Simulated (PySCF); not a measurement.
## Vibration and rotation of AtBr⁺

UHF-CCSD(T) constants of AtBr⁺, ²Π (doublet), unpaired electrons π ↑ (At cc-pVDZ-PP with ECP60, Br cc-pVDZ-PP with ECP10; scalar-relativistic core potentials (PySCF 2.14); masses 209.9871 and 78.9183 u):

| Item | Value |
| --- | --- |
| ωe | 248.8 cm⁻¹ |
| ωexe | 0.651 cm⁻¹ |
| Be | 0.045416 cm⁻¹ |
| αe | 0.000141 cm⁻¹ |

Task: What force constant and bond length do these constants imply?

Result: Reduced mass μred = 57.361 u; k = 5.8918×10⁻⁷·μred·ωe² (u, cm⁻¹, mdyn/Å) = 2.09 mdyn/Å; Re = √(16.8576/(μred·Be)) (u, cm⁻¹, Å) = 2.544 Å.

Task: Estimate the centrifugal constant D from the Kratzer relation and find the Dunham coefficient a1.

Result: D = 4Be³/ωe² = 6.05e-09 cm⁻¹; a1 = −1 − αeωe/(6Be²) = -3.83.

Correlated steps freeze 8 core orbitals. Spin–orbit coupling is left out, which matters for elements this heavy, above all for dissociation energies. The state is the lowest determinant that a PBE0 search found; another state may lie lower at other levels.
